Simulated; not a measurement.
Program: an electronic-structure code. Geometries: PBE0-D4/def2-TZVP. ΔE: electronic, gas phase. CCSD(T)/CBS is the MP2 limit (def2-TZVPP, def2-QZVPP) plus CCSD(T) − MP2 in def2-TZVPP, frozen cores. This one scheme is used for every species. DFT in def2-TZVPP. One conformer a species, not always the lowest.

Consider the substitution at a C–N bond: `NC(S)N[SiH3]` + NH₃ → `NC(N)S` + `N[SiH3]`.

| level | ΔE (kJ/mol) |
| --- | --- |
| r2SCAN-D4 | 6.5 |
| MP2/CBS(def2) | 10.2 |

(1) What does CCSD(T)/CBS give? (Estimate.)

(2) What do rigid-rotor, harmonic-oscillator terms from PBE0-D4/def2-TZVP frequencies (298.15 K, 1 bar) make of the CCSD(T)/CBS value? (Best estimate.)

Largest T1 diagnostic among the species: 0.011.

Results:

(1) The calculation gave: +8.4 kJ/mol. The listed levels differ from it by -1.9, 1.8 kJ/mol.

(2) The program gave: ΔZPE = +3.0 kJ/mol, ΔH = +9.2 kJ/mol, ΔS = 16 J/(mol·K), ΔG = +4.5 kJ/mol.

In def2-TZVPP, CCSD(T) changes the Hartree–Fock value by +11.1 kJ/mol (the triples alone add +1.9 kJ/mol) and MP2 changes it by +12.9 kJ/mol. At CCSD(T), def2-SVP lies +3.4 kJ/mol from the extrapolated value and def2-TZVPP −0.0 kJ/mol. Leaving LDA and LC-ωPBE aside and taking each functional with its dispersion term where it has one, the values, not all of them listed here, spread over 6.0 kJ/mol, from B2PLYP to BLYP-D4. LDA lies +4.4 kJ/mol from PBE without D4.

CCSD(T)/CBS has its own doubt, a few kJ/mol and more with outer-core shells, so smaller differences from it don't rank the levels.

Wall-clock times of runs on species here (4 to 13 atoms): BLYP-D4/def2-TZVPP single point (4 runs), 0.46 to 3 s each; CCSD(T)/def2-SVP single point (4 runs), 0.3 to 8.5 s each; CCSD(T)/def2-QZVPP single point (2 runs), 10 to 49 s each; PBE0-D4/def2-TZVP vibrational analysis (4 runs), 7.5 s to 4.2 min each. They ran on 2 to 4 threads of various AMD EPYC and Arm Neoverse processors. The hosts were shared, so the times are rough. The program was a development build.
